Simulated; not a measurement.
Consider the redistribution: `[CH3][Zn][Br]` + `[O]=[W]([OH])([OH])([Cl])[Cl]` → `[ZnH][Br]` + `C[O][W](=[O])([OH])([Cl])[Cl]`.

Calculated with an electronic-structure code (gas phase, PBE0-D4/def2-TZVP geometries, no zero-point term in ΔE). CCSD(T)/CBS is the MP2 limit (def2-TZVPP, def2-QZVPP) plus CCSD(T) − MP2 in def2-TZVPP, frozen cores. DFT in def2-TZVPP. B3LYP here is the variant with VWN-RPA as its local correlation; programs differ in this. def2 core potentials past Kr. For Br, W outer-core shells are correlated without core-valence functions, which leaves a few kJ/mol of doubt a bond. Scalar relativity is left out up to krypton. Each species was taken in one conformer, which may not be the lowest.

`[CH3][Zn][Br]`:

Cartesian coordinates in Å:
```
C 0.307 -0.502 0.583
Zn -0.407 0.667 -0.775
Br -1.239 2.030 -2.357
H -0.350 -0.514 1.455
H 1.295 -0.161 0.895
H 0.394 -1.520 0.198
```

`[O]=[W]([OH])([OH])([Cl])[Cl]`:

Z-matrix (Å, degrees):
```
W
O 1 1.869
O 1 1.869 2 155.9
Cl 1 2.378 2 80.8 3 40.5
O 1 1.678 2 100.7 3 151.9
Cl 1 2.279 2 92.1 3 -100.1
H 2 0.960 1 127.7 3 -17.4
H 3 0.960 1 127.7 2 17.3
```

`[ZnH][Br]`:

```xyz
3

Zn   -0.141   -0.114    0.156
Br    1.178    0.956   -1.307
H    -1.037   -0.842    1.151
```

`C[O][W](=[O])([OH])([Cl])[Cl]`:

Cartesian coordinates in Å:
```
C -1.172 -0.447 -1.415
O -0.371 -0.901 -0.357
W 0.873 -0.150 0.781
O 1.195 -1.429 1.823
O -0.580 0.915 1.399
Cl 2.392 -0.129 -0.955
Cl 2.188 1.508 1.766
H -1.753 0.420 -1.086
H -0.535 -0.162 -2.258
H -1.844 -1.251 -1.716
H -0.392 1.626 2.018
```

| level | ΔE (eV) |
| --- | --- |
| r2SCAN-D4 | 0.68 |
| PBE0-D4 | 0.68 |
| B3LYP-D4 | 0.61 |
| ωB97X-V | 0.63 |
| ωB97M-V | 0.68 |
| PBE0 | 0.71 |
| CCSD/def2-TZVPP | 0.65 |
| CCSD/CBS(def2) | 0.72 |

Question: What does CCSD(T)/CBS give? (An estimate is asked.)

Answer: The calculation gave: +0.72 eV. The listed levels differ from it by -0.04, -0.04, -0.11, -0.09, -0.04, -0.01, -0.07, 0.00 eV.

Largest T1 diagnostic among the species: 0.021, so the coupled-cluster value is less sure than usual.

In def2-TZVPP, CCSD(T) changes the Hartree–Fock value by +0.11 eV (the triples alone add −0.00 eV) and MP2 by +0.18 eV. The D4 term adds −0.06 eV with B3LYP and −0.04 eV with PBE0; it sums over pairs of atoms, weighted by their polarisabilities, and B3LYP, whose exchange is more repulsive, gets the larger term.

Wall times of runs on species here (3 to 11 atoms): PBE0-D4/def2-TZVPP single point (4 runs), 1.9 to 9.6 s each on 2 to 4 threads, plus one NVIDIA H100 GPU for one of the runs; r2SCAN-D4/def2-TZVPP single point (4 runs), 3.2 to 12 s each on 2 to 4 threads, plus one NVIDIA H100 GPU for one of the runs; wB97M-V/def2-TZVPP single point (4 runs), 6 to 26 s each on 2 to 4 threads, plus one NVIDIA H100 GPU for one of the runs; PBE0-D4/def2-TZVP vibrational analysis, 59 s on 4 threads. They ran on AMD EPYC 7R13 or Arm Neoverse V1 (where recorded). Some hosts and some GPUs were shared, and the program was a development build.
